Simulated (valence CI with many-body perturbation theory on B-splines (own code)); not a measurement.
A CI+MBPT run for Th LXVIII

Calculated by configuration interaction combined with many-body perturbation theory (CI+MBPT): five valence electrons over a frozen Dirac-Fock core [Ar], radial functions for each j: 7 s, 7 p, 8 d, 6 f, 4 g, 1 h, with the one-electron correlation potential Σ1 (screened to all orders), the two-electron term Σ2, the three-electron term Σ3, Breit, model QED; selected single and double excitations, second order for the rest, scaled by the run's own slope (own B-spline code, finite nucleus).

Command, and the settings that its task file holds:

```sh
python run_cv.py task.json out
```

```
atom Th  Z=90  mass_number=232  rms_radius_fm=5.7848
core [Ar]
valence 3d5
avg = 1
basis = M
beyond = 1
breit = 1
cap = 32000
capref = 2200
cscale = 1
de = 0.0
dress = 0
eps = 2e-08
extrap = 1
h = 0.27
hh = 1
l2 = 3
lcore = 6
maxit = 60
n2 = 5
natural = 1
nlev = 190
nno = [4, 4, 5, 4, 3, 1]
nroot = 40
nsp = [3, 3, 3, 2, 1, 0]
pt2 = 1
qed = 1
rpa = 1
s1 = 1
s2 = 1
s3 = 1
screen = 1
tol = 2e-05
whole = 1
```

It took 42 s on 1 thread of Intel(R) Xeon(R) Processor @ 2.30GHz, with other jobs on the host.

Log. The first blocks belong to the next ion, which gives the ionisation energy. Fields: 2J, parity (1 odd), roots, reference size, generating configurations, candidates as configurations/state functions, variational space P, stored matrix elements, Davidson steps; e2 is the range of second-order energies in hartree. The first line gives the box (bohr), its intervals, the orbitals and the steps of their self-consistent field. Window is the range of levels sought, series limit the energy at which the first omitted orbital would enter, core excitation an estimate of the first excitation out of the core, left out the lowest levels not solved, and shifts from estimates the range by which levels moved from their first estimate, all in cm⁻¹.

```
rmax 1.7 intervals 54 orbitals 59 references ['3d5', '3d4 4s', '3d4 4p'] scf 3 t 0.7
2J=0 par=0 roots 2 ref 17 generators 3 cand 2409/4463 P 1535/2835 nnz 1.6e+06 it 4
2J=0 par=0 roots 2 ref 17 generators 4 cand 887/1645 P 1921/3626 nnz 2.6e+06 it 3
   second order: generators 4 cand 501/854 e2 -0.00001 -0.00000
reference levels 1767, estimated 37, window 5260675 1/cm; series limit 48061756, core excitation 3287922
2J=5 par=0 roots 10 ref 152 generators 5 cand 3254/42465 P 452/6382 nnz 9.1e+06 it 5
2J=5 par=0 roots 10 ref 152 generators 5 cand 3019/38710 P 1997/26924 nnz 1.4e+08 it 7
   second order: generators 7 cand 5621/145788 e2 -0.00069 -0.00034
2J=7 par=0 roots 7 ref 137 generators 3 cand 3246/44984 P 359/6400 nnz 1e+07 it 5
2J=7 par=0 roots 7 ref 137 generators 3 cand 3058/41208 P 1542/24730 nnz 1.3e+08 it 5
   second order: generators 3 cand 1875/22878 e2 -0.00101 -0.00077
2J=11 par=0 roots 3 ref 67 generators 3 cand 2924/33691 P 488/6394 nnz 1e+07 it 4
2J=11 par=0 roots 3 ref 67 generators 3 cand 2652/29860 P 2048/25096 nnz 1.3e+08 it 5
   second order: generators 3 cand 1092/11158 e2 -0.00020 -0.00017
2J=3 par=0 roots 7 ref 127 generators 3 cand 3216/32811 P 492/6380 nnz 9.8e+06 it 5
2J=3 par=0 roots 7 ref 127 generators 3 cand 2949/29047 P 2286/25680 nnz 1.3e+08 it 7
   second order: generators 5 cand 3678/74923 e2 -0.00017 -0.00012
2J=9 par=0 roots 5 ref 107 generators 3 cand 3138/41432 P 403/6396 nnz 1e+07 it 4
2J=9 par=0 roots 5 ref 107 generators 3 cand 2916/37627 P 1671/25034 nnz 1.3e+08 it 5
   second order: generators 3 cand 1648/18989 e2 -0.00077 -0.00044
2J=1 par=0 roots 4 ref 74 generators 3 cand 2955/16966 P 883/6396 nnz 9.3e+06 it 5
2J=1 par=0 roots 4 ref 74 generators 3 cand 2419/13143 P 2840/17740 nnz 6e+07 it 5
   second order: generators 3 cand 462/1799 e2 -0.00001 -0.00001
2J=13 par=0 roots 1 ref 35 generators 1 cand 2251/23670 P 528/6380 nnz 1.2e+07 it 4
2J=13 par=0 roots 1 ref 35 generators 1 cand 1958/19818 P 1772/19656 nnz 9.3e+07 it 5
   second order: generators 1 cand 714/6542 e2 -0.00003 -0.00003
left out: unestimated 23262936, estimated none, shifts from estimates -463 to 140
operators 1.1
```

The Davidson iterations converged.

No measured spectrum was set against this ion. As an estimate, large intervals hold to a few tenths of a per cent, small ones and those within an open d or f shell to about a per cent. Excitations out of the core, of the other parity, are not computed and may begin above about 326 eV (a cautious bound); beyond it only levels of the ground parity were kept, without lifetimes. Only levels of the ground parity were solved; by the run's estimate the other parity begins above the list, which can be wrong where configurations are misplaced.

| Item | Value |
| --- | --- |
| Valence energy | -1529.484 hartree |
| Ionisation energy | 7814.9 eV (NIST: 7810 ± 40 eV (theoretical)) |
| Reference configurations for the orbitals | 3d5, 3d4 4s, 3d4 4p |
| Radial orbitals | 59 |
| Box radius | 1.685 bohr |
| Largest variational space | 26924 |
| Lowest levels | (3d3/2^4 3d5/2) J=5/2 0, (3d3/2^3 3d5/2^2) J=5/2 [a] 1319800, (3d3/2^3 3d5/2^2) J=7/2 [a] 1429800, (3d3/2^3 3d5/2^2) J=11/2 1433500, (3d3/2^3 3d5/2^2) J=3/2 [a] 1457400, (3d3/2^3 3d5/2^2) J=9/2 1502000, (3d3/2^3 3d5/2^2) J=5/2 [b] 1549300, (3d3/2^3 3d5/2^2) J=7/2 [b] 1590600, (3d3/2^3 3d5/2^2) J=1/2 1607800, (3d3/2^3 3d5/2^2) J=3/2 [b] 1797700, (3d3/2^2 3d5/2^3) J=5/2 [a] 2738000, (3d3/2^2 3d5/2^3) J=11/2 2823300, (3d3/2^2 3d5/2^3) J=7/2 [a] 2829500, (3d3/2^2 3d5/2^3) J=9/2 [a] 2847600 cm⁻¹ |

Levels are named by their leading jj configuration (3d3/2^4 stands for four electrons in 3d with j = 3/2), which in mixed levels can hold well under half, so a name can repeat and another be missing. Letters in brackets count levels of one name in rising energy.
